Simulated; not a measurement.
A set of 12 reactions (redistribution), with CCSD(T)/CBS values in kJ/mol:

| reaction | ΔE |
| --- | --- |
| `FB(F)S` + `SBS` → `FB(S)S` + `FBS` | 26.7 |
| `[CH3][Cd][Cl]` + `BC[SiH2]S` → `[CH3][Cd][SH]` + `BC[SiH2]Cl` | -0.1 |
| `[Cl][Ga]([Cl])[Br]` + `C[SiH2]BO` → `[OH][Ga]([Cl])[Br]` + `C[SiH2]BCl` | 91.2 |
| `NBOCF` + `[BH2][GeH2][SiH3]` → `[BH2][GeH2][BH]N` + `FCO[SiH3]` | 54.2 |
| `B[CH]([AlH2])BN` + `BN` → `NBN` + `B[CH](B)[AlH2]` | 30.2 |
| `[F][Zn][BH][SiH3]` + `B[Se]C` → `C[Se]B[SiH3]` + `[BH2][Zn][F]` | -1.4 |
| `[CH3][Al]([CH3])[TeH]` + `B[AsH]N` → `N[AsH][TeH]` + `[BH2][Al]([CH3])[CH3]` | 121.9 |
| `[OH][Ti]([SH])([Cl])[Cl]` + `FC[CH](F)[GeH3]` → `[OH][Ti]([F])([SH])[Cl]` + `FC[CH](Cl)[GeH3]` | -42.8 |
| `F[SiH](Cl)S[SiH2]Cl` + `[SiH3]C[SiH](Cl)Cl` → `F[SiH](Cl)C[SiH3]` + `Cl[SiH2]S[SiH](Cl)Cl` | 1.3 |
| `[OH][AlH][SiH2]O` + `C=N[SiH2]Cl` → `C=N[SiH2][SiH2]O` + `[OH][AlH][Cl]` | -66.0 |
| `CC(=O)OBCl` + `[CH3][SnH2][SiH3]` → `CBOC(C)=O` + `[SiH3][SnH2][Cl]` | -28.5 |
| `[OH][Ti]([SH])([Cl])[Cl]` + `COB(C)S` → `C[O][Ti]([SH])([Cl])[Cl]` + `CB(O)S` | -18.7 |

Computed with an electronic-structure code on PBE0-D4/def2-TZVP structures; ΔE is electronic, products minus reactants. CCSD(T)/CBS is the MP2 limit (def2-TZVPP, def2-QZVPP) plus CCSD(T) − MP2 in def2-TZVPP, frozen cores. This one scheme is used for every species. Functionals use def2-TZVPP. B3LYP here is the variant with VWN-RPA as its local correlation; programs differ in this. Elements past krypton have def2 core potentials. For As, Br, Cd, Ga, Ge, Se, Sn, Te, Ti outer-core shells are correlated without core-valence functions, which leaves a few kJ/mol of doubt a bond. Scalar relativity is left out up to krypton. One conformer a species, not always the lowest. Close contacts that the SMILES don't draw, and that count in the energies: H···Al 2.01 Å in `B[CH](B)[AlH2]`.

Give the mean, mean absolute and largest difference (level minus CCSD(T)/CBS, kJ/mol) for: PBE-D4, r2SCAN-D4, B3LYP-D4, ωB97X-V, ωB97M-V, B2PLYP, r2SCAN, HF/def2-TZVPP, MP2/def2-TZVPP, SCS-MP2/def2-TZVPP, HF/def2-QZVPP, MP2/def2-QZVPP, MP2/CBS(def2), CCSD/CBS(def2). (An estimate is asked.)

The calculation gave: 
| level | mean | mean absolute | largest |
| --- | --- | --- | --- |
| PBE-D4 | 0.8 | 3.4 | 12.7 |
| r2SCAN-D4 | 0.7 | 2.2 | 8.7 |
| B3LYP-D4 | -0.2 | 3.9 | -15.6 |
| ωB97X-V | -0.2 | 2.8 | -6.3 |
| ωB97M-V | 0.4 | 2.6 | 6.2 |
| B2PLYP | 0.1 | 2.5 | -6.2 |
| r2SCAN | 0.7 | 2.1 | 8.8 |
| HF/def2-TZVPP | 0.5 | 5.3 | -19.1 |
| MP2/def2-TZVPP | 0.6 | 3.6 | 10.0 |
| SCS-MP2/def2-TZVPP | -0.2 | 2.0 | 5.6 |
| HF/def2-QZVPP | 0.1 | 5.6 | -20.7 |
| MP2/def2-QZVPP | -0.1 | 2.6 | 7.9 |
| MP2/CBS(def2) | -0.4 | 2.3 | 7.5 |
| CCSD/CBS(def2) | -0.3 | 1.3 | -3.8 |

The largest T1 diagnostic in the set is 0.026, for `[OH][Ti]([SH])([Cl])[Cl]` (customary mark 0.02).

CCSD(T)/CBS is a level of theory with its own doubt, and the functionals carry their triple-zeta basis error, so these figures describe this set and don't rank the functionals.

Wall-clock times of runs on species here (4 to 13 atoms): PBE-D4/def2-TZVPP single point (47 runs), 0.7 to 7.5 s each on 2 to 4 threads, plus one NVIDIA H100 GPU for 3 of the runs; B3LYP-D4/def2-TZVPP single point (47 runs), 0.8 to 12 s each on 2 to 4 threads, plus one NVIDIA H100 GPU for 3 of the runs; wB97X-V/def2-TZVPP single point (47 runs), 1.8 to 18 s each on 2 to 4 threads, plus one NVIDIA H100 GPU for 3 of the runs; CCSD(T)/def2-QZVPP single point (5 runs), 3.7 s to 3.2 min each on 2 threads, plus one NVIDIA H100 GPU for 2 of the runs; PBE0-D4/def2-TZVP relaxation (47 runs), 3.3 s to 2.5 min each on 2 to 4 threads, plus one NVIDIA H100 GPU for 5 of the runs; PBE0-D4/def2-TZVP vibrational analysis (38 runs), 9 s to 4 min each on 2 to 4 threads. They ran on various AMD EPYC, Arm Neoverse and Intel Xeon processors (where recorded). Some hosts and some GPUs were shared, so the times are rough. The program was a development build.
